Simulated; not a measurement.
The bohrium ion Bh+, configuration [Rn] 5f14 6d3 7s2 7p1 (not the ground configuration). Calculated with a radial shooting solver on a logarithmic mesh with Libxc functionals: Dirac Kohn-Sham, PBE, spin-unpolarised, spherical densities, point nucleus; open shells fill j = l - 1/2 first.

Normalised radial functions P(r) = r R(r) (large component), r in bohr:

r	7s1/2	6d5/2
0.001715	0.0560	0.0000
0.002381	0.0614	0.0001
0.003279	0.0639	0.0003
0.004552	0.0610	0.0007
0.006268	0.0499	0.0017
0.008701	0.0269	0.0039
0.01198	-0.0077	0.0088
0.01663	-0.0507	0.0194
0.02291	-0.0849	0.0395
0.0318	-0.0856	0.0746
0.04379	-0.0301	0.1227
0.06079	0.0697	0.1684
0.08372	0.1273	0.1645
0.1162	0.0441	0.0565
0.16	-0.1282	-0.1315
0.2222	-0.1431	-0.2395
0.306	0.0997	-0.0765
0.4247	0.2345	0.2570
0.5849	-0.0521	0.3378
0.812	-0.3617	-0.0246
1.118	-0.1647	-0.5134
1.552	0.3786	-0.7687
2.138	0.7119	-0.6929
2.968	0.6220	-0.4359
4.087	0.3174	-0.1915
5.673	0.0894	-0.0521
7.813	0.0127	-0.0079
10.85	0.0006	-0.0005

7s1/2: eigenvalue -16.147 eV, 6 radial nodes at r = 0.0112, 0.0487, 0.126, 0.273, 0.561, 1.24 bohr, <r> = 2.64 bohr, 90 % of the charge inside 3.80 bohr. 6d5/2 (empty): eigenvalue -13.756 eV, 3 radial nodes at r = 0.129, 0.331, 0.799 bohr, <r> = 2.07 bohr, 90 % of the charge inside 3.14 bohr.

Timing: the run behind this took 0.32 s on one thread (processor not recorded).
